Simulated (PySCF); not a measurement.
Isomers of C6H6F2O, mass 132.039 u with the commonest isotopes. The calculation used wB97X-D/def2-SVPD in PySCF (dipole) on a GFN2-xTB geometry, gas phase. One conformer each, none proved a minimum here; rigid rotors.

Task: Order these by dipole moment, largest first.
A. `[CH3:1]/[C:2](=[CH:3]\[CH2:4][F:5])[C:6]([F:7])=[C:8]=[O:9]` with C2–C3–C4–F5 179°, C1–C2–C6–F7 180°
B. `[F:1][CH2:2][C:3]1=[CH:4][O:5][CH:6]=[C:7]([F:8])[CH2:9]1` with F1–C2–C3–C4 0°
C. `[CH2:1]=[CH:2][C@@:3]1([C:4](=[O:5])[F:6])[CH2:7][C@H:8]1[F:9]` with C1–C2–C3–C4 -43°, C2–C3–C4–O5 168°
D. `[CH2:1]=[C:2]1[CH:3]=[C:4]([O:5][CH:6]([F:7])[F:8])[CH2:9]1` with C3–C4–O5–C6 4°, C4–O5–C6–F7 165°

Result: A (2.45 D), C (2.18 D), D (1.89 D), B (1.23 D).

Task: Order these by out-of-plane moment Σ m c² = (Ia + Ib − Ic)/2, largest first.
A. `[CH3:1]/[C:2](=[CH:3]\[CH2:4][F:5])[C:6]([F:7])=[C:8]=[O:9]` with C2–C3–C4–F5 179°, C1–C2–C6–F7 180°
B. `[CH2:1]=[CH:2][C@@:3]1([C:4](=[O:5])[F:6])[CH2:7][C@H:8]1[F:9]` with C1–C2–C3–C4 -43°, C2–C3–C4–O5 168°
C. `[CH2:1]=[C:2]1[CH:3]=[C:4]([O:5][CH:6]([F:7])[F:8])[CH2:9]1` with C3–C4–O5–C6 4°, C4–O5–C6–F7 165°

Result: B (50.04 u·Å²), C (19.97 u·Å²), A (3.18 u·Å²).

Task: Order these by radius of gyration √(Σ m r²/M), largest first.
A. `[CH3:1]/[C:2](=[CH:3]\[CH2:4][F:5])[C:6]([F:7])=[C:8]=[O:9]` with C2–C3–C4–F5 179°, C1–C2–C6–F7 180°
B. `[CH2:1]=[CH:2][C@@:3]1([C:4](=[O:5])[F:6])[CH2:7][C@H:8]1[F:9]` with C1–C2–C3–C4 -43°, C2–C3–C4–O5 168°
C. `[F:1][CH2:2][C:3]1=[CH:4][O:5][CH:6]=[C:7]([F:8])[CH2:9]1` with F1–C2–C3–C4 0°
D. `[CH2:1]=[C:2]1[CH:3]=[C:4]([O:5][CH:6]([F:7])[F:8])[CH2:9]1` with C3–C4–O5–C6 4°, C4–O5–C6–F7 165°

Result: A (2.449 Å), D (2.329 Å), C (2.202 Å), B (1.997 Å).

```csv
SMILES,point group,Ia (u·Å²),Ib (u·Å²),Ic (u·Å²),κ,μa (D),μb (D),μc (D)
C/C(=C\CF)C(F)=C=O,near Cs,141.22,653.98,788.84,-0.91,0.49,2.40,0.03
FCC1=COC=C(F)C1,Cs,143.50,499.72,636.87,-0.84,0.18,1.22,0.00
C=C[C@@]1(C(=O)F)C[C@H]1F,C1,237.05,339.43,476.38,-0.20,1.40,1.16,1.21
C=C1C=C(OC(F)F)C1,C1,96.50,639.47,696.04,-0.97,1.51,0.14,1.13
```

Time and hardware: 4 timed runs behind this (TDDFT wB97X-D/def2-SVPD; inputs of 15 atoms) took 53 to 98 s of wall time each, on one thread of various Arm Neoverse processors. The hosts were shared, so the times are rough.
